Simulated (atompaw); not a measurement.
u(r) = r·R(r): atom against pseudo-atom (U)

Columns: radius, all-electron u(r) and pseudo u(r) of the 5d shell (level -98.58 eV) of uranium in the configuration [Xe] 4f14 5d10 5f3 6s2 6p6 6d1.5 7s1.5 7p0; LDA (PW92), scalar-relativistic, PAW (atompaw) scheme, atompaw 4.2.0.5.

```
r (bohr)  all-electron  pseudo
   0.115        0.3743  0.0031
   0.231       -0.5980  0.0244
   0.346       -0.4904  0.0765
   0.462        0.2259  0.1650
   0.577        0.8402  0.2824
   0.692        1.1646  0.4142
   0.808        1.2420  0.5399
   0.923        1.1666  0.6346
   1.038        1.0191  0.6818
   1.154        0.8485  0.6736
   1.269        0.6859  0.6151
   1.385        0.5414  0.5222
   1.500        0.4214  0.4189
   1.615        0.3243  0.3242
   1.731        0.2466  0.2466
   1.846        0.1867  0.1867
   1.962        0.1403  0.1403
   2.077        0.1051  0.1051
   2.192        0.0786  0.0786
   2.308        0.0584  0.0584
   2.423        0.0434  0.0434
   2.538        0.0322  0.0322
   2.654        0.0238  0.0238
   2.769        0.0176  0.0176
   2.885        0.0130  0.0130
   3.000        0.0096  0.0096
```

How many radial nodes do the two functions have?

The all-electron 5d function has n − l − 1 = 2; the pseudo-wave has 0, since the states of the same l below it are removed with the core.

At about which radius was the pseudo-wave matched?

1.70 bohr, where the columns begin to agree (steps of 0.12 bohr).

Where does each function peak?

Outermost all-electron maximum near 0.81 bohr, pseudo maximum near 1.04 bohr (to the table’s step).

Is the pseudo-wave norm-conserving?

No, it belongs to a PAW set: the norm inside the radius is not constrained, and the difference is carried by the augmentation charge.

Timing: the atompaw run behind this took 29 s (wall time) on one thread of Intel Xeon Platinum 8259CL. Command: `atompaw < U.input > U.log`. The host was shared, so the time is rough.
